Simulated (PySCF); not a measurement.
# PaC at PBE0

Computed with PBE0; basis Pa ANO-RCC-VDZP, C ANO-RCC-VDZP; spin-free X2C with a Gaussian nucleus; PySCF 2.14.

```
state                                                        : sextet, about 1.7 electrons in the 5f shell (Mulliken), real f orbitals that mix terms, a second solution, started from another occupation
bond length                                                  : 2.066 Å
harmonic wavenumber                                          : 741 cm⁻¹
force constant                                               : 3.69 mdyn/Å
rotational constant Be                                       : 0.3463 cm⁻¹
anharmonicity ωexe                                           : 1.85 cm⁻¹
vibration–rotation constant αe                               : 0.00140 cm⁻¹
energy of the minimum from ground-state Pa (5f2 6d1 7s2) + C : -4.56 eV
bond order (Mayer)                                           : 2.38
dipole moment (positive dipole means Pa(−)C(+))              : -3.69 D
```

These are scalar-relativistic numbers at best; spin–orbit coupling would shift them, the dissociation energy most.
